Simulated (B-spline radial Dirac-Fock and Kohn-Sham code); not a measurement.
The computed values come from a radial atomic solver: multi-electron Dirac-Fock with separately optimised hole states, Breit and Lamb-shift corrections added in first order. Free neutral atoms.

**Question.** Order these X-ray lines by photon energy, lowest first.
A. In Lβ3
B. No Mζ2
C. La Lβ15
D. Bk Mγ
E. Tb Lβ1
F. Pr Lβ4

**Answer.** B (3135.5 eV), A (3577.3 eV), D (4082.1 eV), C (5381.7 eV), F (5501.0 eV), E (6978.6 eV).
